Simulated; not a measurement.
Program: an electronic-structure code. Geometries: PBE0-D4/def2-TZVP. ΔE: electronic, gas phase. CCSD(T)/CBS is the MP2 limit (def2-TZVPP, def2-QZVPP) plus CCSD(T) − MP2 in def2-TZVPP, frozen cores. This one scheme is used for every species. DFT in def2-TZVPP. For Br outer-core shells are correlated without core-valence functions, which leaves a few kJ/mol of doubt a bond. Scalar relativity is left out up to krypton.

`C[Si](F)(Cl)Br` + H₂ → `C[SiH](Cl)Br` + H–F  (hydrogenolysis of the Si–F bond)

| species | LC-ωPBE energy (Eh) |
| --- | --- |
| `C[Si](F)(Cl)Br` | -3463.23157 |
| H₂ | -1.17817 |
| `C[SiH](Cl)Br` | -3363.92317 |
| H–F | -100.44042 |

Task: Work out ΔE.

Result: ΔE = (-3363.92317) + (-100.44042) − (-3463.23157) − (-1.17817) = 0.04615 Eh = +29.0 kcal/mol. CCSD(T)/CBS gives +29.5 kcal/mol.

Largest T1 diagnostic among the species: 0.009.

At CCSD(T), def2-SVP lies −2.7 kcal/mol from the extrapolated value and def2-TZVPP −0.1 kcal/mol. From r2SCAN to r2SCAN0 (25 % exact exchange), in def2-TZVPP and without D4, ΔE moves by −1.3 kcal/mol.

Wall times of runs on species here: PBE0-D4/def2-TZVP vibrational analysis (4 runs), 0.15 s to 2.5 min each. They ran on 2 to 4 threads of Intel Xeon Platinum 8488C (where recorded). Some shared hosts; development build.
